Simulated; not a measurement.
Polarisabilities and homonuclear dispersion coefficients (atomic units). Level of theory: scalar-relativistic Kohn-Sham, LDA (Slater exchange, VWN5 correlation), spin-unpolarised, spherical densities, finite nucleus; Fermi nuclear charge, rms radius of each element as measured or else 0.836 A^(1/3) + 0.57 fm (a radial shooting solver on a logarithmic mesh with Libxc functionals). Response by self-consistent Sternheimer equations with the Hartree and adiabatic LDA kernel, the relativistic mass of each level held fixed and spin-orbit coupling left out. For heavy and open-shell atoms this level of theory can miss by tens of per cent. "Uncoupled" leaves out the induced potential. Quadrupole and octupole values are given only where no p, d or f shell is open.

| species | configuration | alpha1 (bohr^3) | alpha1, uncoupled | alpha2 (bohr^5) | alpha3 (bohr^7) | C6 | C8 | recommended alpha1 |
|---|---|---|---|---|---|---|---|---|
| Nb | [Kr] 4d4 5s1 | 97.58 | 182.9 | - | - | 1102 | - | 98 +/- 8 |
| Ni | [Ar] 3d8 4s2 | 43.59 | 78.92 | - | - | 341.0 | - | 49 +/- 3 |
| U | [Rn] 5f3 6d1 7s2 | 149.1 | 309.3 | - | - | - | - | 129 +/- 17 |
| In | [Kr] 4d10 5s2 5p1 | 76.56 | 109.5 | - | - | 765.7 | - | 65 +/- 4 |
| Sb+ | [Kr] 4d10 5s2 5p2 | 25.20 | 41.30 | - | - | 207.0 | - | - |
| Sn3+ | [Kr] 4d10 5s1 | 8.331 | 13.36 | 21.97 | 126.1 | 34.13 | 531.9 | - |
| Cd3+ | [Kr] 4d9 | 3.841 | 5.756 | - | - | 17.27 | - | - |
| Pt3+ | [Xe] 4f14 5d7 | 6.532 | 10.16 | - | - | 37.92 | - | - |

Recommended values: Schwerdtfeger and Nagle, table of static dipole polarisabilities (2023 update), measured or computed.

Beside tabulated values, note that spin-unpolarised runs miss the spin-polarisation part of the exchange energy of open shells.

Cost: 8 timed runs behind this took 1.1 to 2.5 s of wall time each (median 1.5 s), on one thread (processor not recorded).
